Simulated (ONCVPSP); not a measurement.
**What the settings do to the ONCV potential of nobelium (No)**

Base potential:

| Quantity | Value |
| --- | --- |
| Element | nobelium |
| Generator | ONCVPSP 4.0.1 |
| Type | optimised norm-conserving Vanderbilt (ONCV) |
| Functional | LDA (Perdew-Wang 92) |
| Relativity | scalar-relativistic |
| Frozen core | [Xe] 4f14 5d10 |
| Valence charge | 24 |
| Reference configuration | 5f14 6s2 6p6 7s2 |
| Partial waves | 6s+7s: rc 1.80 bohr, ncon 3, nbas 7, qcut 5.2 1/bohr, 2 projectors; 6p: rc 1.85 bohr, ncon 4, nbas 8, qcut 8.2 1/bohr, 2 projectors, debl 0.9 Ha; d scattering state at 0.12 Ha: rc 1.50 bohr, ncon 4, nbas 8, qcut 7.5 1/bohr, 2 projectors, debl 1.9 Ha; 5f: rc 1.35 bohr, ncon 3, nbas 8, qcut 12.3 1/bohr, 2 projectors, debl 3.6 Ha |
| Local potential | polynomial inside 1.30 bohr (lpopt 5, dvloc0 0 Ha) |
| Core correction | Teter function, fcfact 3.25, rcfact 1.75 |

In the p channel the program set the typed energies aside and used -0.950, 0.250 Ha.

All-electron outer shells of the reference configuration (LDA (PZ), scalar-relativistic, ld1.x):

| shell | level (eV) | outermost node (bohr) | outermost maximum (bohr) |
| --- | --- | --- | --- |
| 6s | -64.32 | 0.64 | 1.09 |
| 6p | -25.85 | 0.73 | 1.35 |
| 5f | -5.94 | 0.36 | 0.79 |
| 7s | -4.35 | 1.45 | 3.08 |

Cutoffs, loose and tight: the cutoffs (Ha) at which the residual kinetic energy of the hardest occupied pseudo-wave falls to 1 and 0.1 mHa per electron. They do not see the model core or the augmentation charge, which bear on the density cutoff. Test errors are all-electron minus pseudo excitation energies from the reference, over the configurations 5f14 6s2 6p6 7s1; 5f14 6s2 6p6 7s0; 5f13 6s2 6p6 7s0; 5f14 6s2 6p6 7s0 7p1. A dash means not determined; rows that change the core or the reference have their own tests. The largest error is taken over the tests solved by every variant that gives reliable tests at all: 5f14 6s2 6p6 7s0; 5f14 6s2 6p6 7s0 7p1; 5f14 6s2 6p6 7s1.

A true bound ghost makes a file unfit for plane-wave use even where its test errors are small: the radial tests pick states by their node count and pass the ghost by.

| change | outcome | cutoff, loose | cutoff, tight | bound ghosts | GHOST(+) flags above zero | largest test error (meV) |
| --- | --- | --- | --- | --- | --- | --- |
| base | generated, projector energies reset by the program | 61 Ha | 68 Ha | d | s, p | -15 |
| s: qcut 3 | generated, projector energies reset by the program | 61 Ha | 68 Ha | d | s, p | -16 |
| s: qcut 3.5 | generated, projector energies reset by the program | 61 Ha | 68 Ha | d | s, p | -16 |
| s: qcut 4.1 | generated, projector energies reset by the program | 61 Ha | 68 Ha | d | s, p | -16 |
| s: qcut 4.8 | generated, projector energies reset by the program | 61 Ha | 68 Ha | d | s, p | -16 |
| s: qcut 5.1 | generated, projector energies reset by the program | 61 Ha | 68 Ha | d | s, p | -15 |
| s: qcut 5.8 | generated, projector energies reset by the program | 61 Ha | 68 Ha | d | s, p | -15 |
| s: qcut 6.3 | generated, projector energies reset by the program | 61 Ha | 68 Ha | d | s, p | -15 |
| s: qcut 6.7 | generated, projector energies reset by the program | 61 Ha | 68 Ha | d | s, p | -15 |
| s: qcut 7.3 | generated, projector energies reset by the program | 61 Ha | 68 Ha | d | s, p | -15 |
| s: qcut 7.8 | failed: oncvpsp: lschvkbb ERROR 2 0 100 | – | – | – | – | – |

Reading the sweep of the qcut of the s channel (base included, trends over the rows without a ghost): Bound ghosts are found at 3, 3.5, 4.1, 4.8, 5.1, 5.2, 5.8, 6.3, 6.7, 7.3 1/bohr. Every judged row has one, so this setting neither creates nor removes them. The generation fails at 7.8 1/bohr.

Run times: 11 timed runs behind this (1 unconverged or failed) lasted 1.7 to 6.2 s of wall time each (median 6 s), on one thread (processor not recorded).
